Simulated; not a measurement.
Br2Zn, charge +1, doublet, geometry from GFN2-xTB (such geometries of metal compounds can be far from the true shape) (a state made from the parent by changing its charge; the spin is typed, not shown lowest).

Here is a job for the program.
Input:
```yaml
crystal:
  periodic: [false, false, false]
  atoms:
    - {symbol: Zn, position_ang: [0.00000000, 0.00000000, 0.00000000]}
    - {symbol: Br, position_ang: [-0.00000000, -0.00000000, -2.37688728]}
    - {symbol: Br, position_ang: [0.00000000, 0.00000000, 2.37688728]}
basis:
  gaussian:
    orbitals: cc-pVDZ
hamiltonian:
  xc: {name: BHLYP}
total_charge: 1
magnetization: {spin_polarized: true, initial_magnetization: 1}
```

Task: Predict the number of basis functions from the program with BHLYP/cc-pVDZ.

Result: 97

Task: Predict the <S^2> from BHLYP/cc-pVDZ.

Result: 0.763

Task: What is the computed total energy (BHLYP/cc-pVDZ)?

Result: -6927.3566 Eh

Task: Roughly what does it cost on one core?

Result: about 14 core-seconds (a rough figure).
